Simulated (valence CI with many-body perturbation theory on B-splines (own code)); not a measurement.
# E1 transitions of Fr⁵⁺

Level of theory: valence CI with perturbative core correlation (CI+MBPT): four valence electrons over a frozen Dirac-Fock core [Xe] 4f14 5d10, a basis of 11 s, 11 p, 9 d, 7 f, 5 g, 2 h, 1 i functions for each j, with the one-electron correlation potential Σ1, the two-electron term Σ2, the three-electron term Σ3, Breit, model QED; selected CI, second order for the rest, scaled by the run's own slope (own B-spline code, finite nucleus).

With an open or low-lying f shell, different configurations can be misplaced against each other by up to about 5,000 cm⁻¹. No measured spectrum was set against this ion. As an estimate, levels hold to about 250 cm⁻¹ or 0.2 % of their energy and the worst to 1 %, as in measured heavy ions of charge 2 to 7; those with d or f electrons hold less well. Core correlation moves these levels by up to 16000 cm⁻¹, and in measured spectra 5 to 20 % of such shifts remained as error; rates that hang on mixing are uncertain with them. The list stops below the first excitations out of the core.

Lines 51 to 100 of 218 in falling wavelength, among levels below 39.876 eV, chosen from the strongest by gf and those to the six lowest levels. Wavelengths and rates use the calculated energies, so an error of 400 cm⁻¹ moves a line at 2775 Å by 1.1 % and its rate by three times that or more. Electric multipoles are in the length gauge, E1 and E2 with the static RPA response of the core. Weak lines are less certain than strong ones. Lines between different terms over intervals too small for the method are left out, as are lines whose strength nearly cancels. The highest levels of a list are the least certain.

Levels are named by their leading jj configuration (3d3/2^4 stands for four electrons in 3d with j = 3/2), which in mixed levels can hold well under half, so a name can repeat and another be missing. Letters in brackets count levels of one name in rising energy.

| λ vac (Å) | Upper | Lower | A (s⁻¹) | log gf | Branch % |
| --- | --- | --- | --- | --- | --- |
| 2775 | (5f7/2 6s^2 6p3/2) J=2 | (6s 6p1/2 6p3/2^2) J=2 [b] | 8.04e+05 | -2.33 | 4.5 |
| 2762 | (5f7/2 6s^2 6p3/2) J=3 | (6s^2 6p1/2 6d5/2) J=3 | 8.89e+05 | -2.15 | 7.4 |
| 2753 | (6s^2 6p1/2 7p1/2) J=1 | (6s 6p1/2 6p3/2^2) J=1 [b] | 7.01e+07 | -0.62 | 3.3 |
| 2752 | (5f7/2 6s^2 6p3/2) J=3 | (6s^2 6p1/2 6d5/2) J=2 | 7.47e+05 | -2.23 | 6.2 |
| 2707 | (5f5/2 6s^2 6p3/2) J=2 | (6s^2 6p1/2 6d5/2) J=2 | 2.08e+06 | -1.94 | 19.4 |
| 2580 | (5f5/2 6s^2 6p3/2) J=1 | (6s 6p1/2 6p3/2^2) J=0 | 5.86e+06 | -1.76 | 49.8 |
| 2486 | (6s^2 6p1/2 7p1/2) J=1 | (6s^2 6p1/2 7s) J=0 | 1.17e+08 | -0.49 | 5.5 |
| 2418 | (6s 6p3/2^3) J=1 | (5f5/2 6s^2 6p3/2) J=2 | 2.07e+06 | -2.27 | 0.0 |
| 2360 | (6s^2 6p1/2 7p1/2) J=1 | (6s^2 6p1/2 7s) J=1 | 1.76e+08 | -0.36 | 8.3 |
| 2341 | (6s^2 6p1/2 7p1/2) J=0 | (6s 6p1/2 6p3/2^2) J=1 [b] | 2.70e+08 | -0.65 | 13.0 |
| 2325 | (5f5/2 6s^2 6p1/2) J=3 | (6s 6p1/2^2 6p3/2) J=2 | 1.77e+05 | -3.00 | 95.2 |
| 2257 | (6s^2 6p1/2 7p1/2) J=1 | (6s 6p1/2 6p3/2^2) J=2 [b] | 1.24e+07 | -1.55 | 0.6 |
| 2140 | (5f7/2 6s^2 6p3/2) J=4 | (6s 6p1/2 6p3/2^2) J=3 | 5.50e+06 | -1.47 | 50.3 |
| 2071 | (5f7/2 6s^2 6p3/2) J=2 | (6s^2 6p1/2 6d5/2) J=3 | 5.14e+06 | -1.78 | 28.7 |
| 2051 | (6s^2 6p1/2 7p1/2) J=0 | (6s^2 6p1/2 7s) J=1 | 2.20e+08 | -0.86 | 10.6 |
| 2045 | (5f7/2 6s^2 6p1/2) J=3 | (6s 6p1/2^2 6p3/2) J=2 | 1.18e+07 | -1.29 | 95.7 |
| 1984 | (5f7/2 6s^2 6p3/2) J=3 | (6s 6p1/2 6p3/2^2) J=3 | 5.46e+06 | -1.65 | 45.6 |
| 1941 | (5f5/2 6s^2 6p1/2) J=2 | (6s 6p1/2^2 6p3/2) J=2 | 1.48e+06 | -2.38 | 13.0 |
| 1860 | (5f5/2 6s^2 6p3/2) J=3 | (6s 6p1/2 6p3/2^2) J=2 [a] | 1.46e+06 | -2.28 | 17.9 |
| 1837 | (6s^2 6p3/2 6d3/2) J=3 | (5f7/2 6s^2 6p1/2) J=4 | 1.37e+06 | -2.31 | 0.0 |
| 1837 | (6s^2 6p1/2 7p3/2) J=1 | (6s 6p1/2 6p3/2^2) J=1 [b] | 1.10e+08 | -0.78 | 3.3 |
| 1805 | (6s^2 6p1/2 7p1/2) J=0 | (6s 6p1/2 6p3/2^2) J=1 [a] | 2.30e+08 | -0.95 | 11.1 |
| 1804 | (6s^2 6p1/2 7p3/2) J=2 | (6s 6p1/2 6p3/2^2) J=1 [b] | 4.29e+08 | 0.02 | 13.4 |
| 1800 | (6s^2 6p1/2 7p1/2) J=1 | (6s 6p1/2 6p3/2^2) J=0 | 1.23e+07 | -1.75 | 0.6 |
| 1764 | (6s^2 6p1/2 7p1/2) J=1 | (6s^2 6p1/2 6d5/2) J=2 | 9.96e+06 | -1.86 | 0.5 |
| 1755 | (6s 6p1/2^2 6p3/2) J=2 | (6s^2 6p3/2^2) J=2 | 1.32e+06 | -2.51 | 0.4 |
| 1714 | (6s^2 6p1/2 7p3/2) J=1 | (6s^2 6p1/2 7s) J=0 | 7.01e+08 | -0.03 | 21.1 |
| 1692 | (5f5/2 6s^2 6p3/2) J=4 | (6s 6p1/2 6p3/2^2) J=3 | 3.09e+06 | -1.92 | 90.7 |
| 1663 | (6s^2 6p1/2 7p1/2) J=1 | (6s^2 6p1/2 6d3/2) J=1 | 1.59e+08 | -0.70 | 7.5 |
| 1653 | (6s^2 6p1/2 7p3/2) J=1 | (6s^2 6p1/2 7s) J=1 | 2.22e+08 | -0.56 | 6.7 |
| 1649 | (6s 6p1/2^2 6p3/2) J=1 | (6s^2 6p3/2^2) J=0 | 4.65e+05 | -3.25 | 0.0 |
| 1647 | (5f5/2 6s^2 6p3/2) J=2 | (6s 6p1/2 6p3/2^2) J=2 [a] | 2.61e+06 | -2.27 | 24.3 |
| 1647 | (5f5/2 6s 6p1/2^2) J=3 | (5f7/2 6s^2 6p3/2) J=4 | 1.31e+06 | -2.43 | 0.2 |
| 1627 | (6s^2 6p1/2 7p3/2) J=2 | (6s^2 6p1/2 7s) J=1 | 6.32e+08 | 0.10 | 19.8 |
| 1625 | (5f5/2 6s 6p1/2^2) J=2 | (5f5/2 6s^2 6p3/2) J=3 | 1.90e+06 | -2.42 | 0.3 |
| 1602 | (6s^2 6p1/2 7p3/2) J=1 | (6s 6p1/2 6p3/2^2) J=2 [b] | 1.03e+08 | -0.92 | 3.1 |
| 1601 | (5f7/2 6s^2 6p3/2) J=2 | (6s 6p1/2 6p3/2^2) J=3 | 2.91e+06 | -2.25 | 16.2 |
| 1590 | (5f7/2 6s 6p1/2^2) J=4 | (5f7/2 6s^2 6p3/2) J=5 | 2.60e+06 | -2.05 | 0.7 |
| 1577 | (6s^2 6p1/2 7p3/2) J=2 | (6s 6p1/2 6p3/2^2) J=2 [b] | 2.29e+07 | -1.37 | 0.7 |
| 1503 | (6s^2 6p1/2 7p1/2) J=0 | (6s^2 6p1/2 6d3/2) J=1 | 8.59e+08 | -0.54 | 41.4 |
| 1468 | (6s^2 6p1/2 7p3/2) J=2 | (6s 6p1/2 6p3/2^2) J=1 [a] | 8.14e+07 | -0.88 | 2.5 |
| 1456 | (6s^2 6p3/2 6d5/2) J=3 | (5f5/2 6s^2 6p1/2) J=2 | 3.87e+06 | -2.06 | 0.0 |
| 1358 | (6s^2 6p1/2 7p3/2) J=1 | (6s 6p1/2 6p3/2^2) J=0 | 5.18e+07 | -1.37 | 1.6 |
| 1337 | (6s^2 6p1/2 7p3/2) J=1 | (6s^2 6p1/2 6d5/2) J=2 | 9.63e+08 | -0.11 | 29.0 |
| 1322 | (6s^2 6p1/2 7p3/2) J=2 | (6s^2 6p1/2 6d5/2) J=3 | 8.46e+08 | 0.04 | 26.4 |
| 1320 | (6s 6p1/2^2 6p3/2) J=1 | (6s^2 6p3/2^2) J=2 | 8.00e+06 | -2.20 | 0.2 |
| 1320 | (6s^2 6p1/2 7p3/2) J=2 | (6s^2 6p1/2 6d5/2) J=2 | 4.79e+07 | -1.20 | 1.5 |
| 1304 | (6s^2 6p1/2 7p1/2) J=1 | (6s^2 6p1/2 6d3/2) J=2 | 1.46e+09 | 0.05 | 68.7 |
| 1278 | (6s^2 6p1/2 7p3/2) J=1 | (6s^2 6p1/2 6d3/2) J=1 | 1.29e+08 | -1.02 | 3.9 |
| 1243 | (6s^2 6p1/2 7p1/2) J=1 | (6s 6p1/2 6p3/2^2) J=2 [a] | 5.77e+06 | -2.40 | 0.3 |

The calculation behind this needed 8.2 min (wall time) on one thread of Intel Xeon at 2.3 GHz. The host was shared with other jobs, which can slow a run.
